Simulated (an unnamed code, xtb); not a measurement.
## Two structures of CHBrLiSi+

We compare a, a singlet given by its coordinates, with b, a singlet given by its coordinates. Both are isolated ions in the gas phase, relaxed with PBE0-D3(BJ)/def2-SVP.

a (Å):

```yaml
atoms:
  - { symbol: C, position_ang: [-2.9178, 0.7996, 0.8911] }
  - { symbol: Br, position_ang: [0.0437, -0.1330, -1.0415] }
  - { symbol: Li, position_ang: [-3.1540, 2.8278, 1.0735] }
  - { symbol: Si, position_ang: [-1.9343, 0.1776, -0.2999] }
  - { symbol: H, position_ang: [-3.8587, 0.3171, 1.2033] }
```

Close contacts (Å): C1–Li3 2.05, C1–Si4 1.67, Br2–Si4 2.14, C1–H5 1.10.

b (Å):

```json
{"atom": "C", "x (Å)": "0.3706", "y (Å)": "-0.1047", "z (Å)": "-0.1900"}
{"atom": "Br", "x (Å)": "-0.3594", "y (Å)": "-0.3354", "z (Å)": "1.6617"}
{"atom": "Li", "x (Å)": "-0.7954", "y (Å)": "1.6949", "z (Å)": "0.1527"}
{"atom": "Si", "x (Å)": "-0.6908", "y (Å)": "-1.3332", "z (Å)": "-0.8405"}
{"atom": "H", "x (Å)": "1.3999", "y (Å)": "0.2769", "z (Å)": "-0.2085"}
```

Close contacts (Å): C1–Br2 2.00, C1–Li3 2.17, C1–Si4 1.75, Br2–Li3 2.57, Br2–Si4 2.71, C1–H5 1.10.

Question: Estimate E(b) − E(a) at the level CCSD(T)/def2-TZVPP.

Answer: Calculated at CCSD(T)/def2-TZVPP: E(b) − E(a) = −5.2 kcal/mol, so structure b lies lower.

Level by level:

```
               level              geometry  E(b) − E(a) (kcal/mol)  departure from the last row (kcal/mol)  job, with rough time for the two
PBE0-D3(BJ)/def2-SVP  PBE0-D3(BJ)/def2-SVP                      −9.2                                    −4.0             optimisation, 5.1 min
       HF/def2-TZVPP  PBE0-D3(BJ)/def2-SVP                     −13.2                                    −8.1           part of the CCSD(T) run
      MP2/def2-TZVPP  PBE0-D3(BJ)/def2-SVP                      −5.2                                     0.0           part of the CCSD(T) run
  CCSD(T)/def2-TZVPP  PBE0-D3(BJ)/def2-SVP                      −5.2                                                     single point, 4.3 min
```

The levels shown agree on the order. The largest departure from CCSD(T)/def2-TZVPP is that of HF/def2-TZVPP, 8.1 kcal/mol. Levels run at GFN2-xTB geometries aren't shown.

With harmonic frequencies from PBE0-D3(BJ)/def2-SVP (ideal gas, rigid rotor, one conformer each, 298.15 K, 1 atm): on the last row, ΔE + ΔZPE = −4.7, ΔH = −4.8, ΔG = −4.5 kcal/mol.

The T1 diagnostic of structure a is large, so the coupled-cluster value is less sure. The correlated steps freeze 15 core orbitals; the filled d shell of Br is correlated; the last core shell of Li is correlated, in a basis made for valence electrons. Programs: unnamed code; the last row on 1 thread of AMD EPYC (Zen 3) on a shared host.

Hardware: 12 timed runs behind this (inputs of 5 atoms), each on one thread of AMD EPYC (Zen 3). The machines were shared, and the unnamed code was a development build.
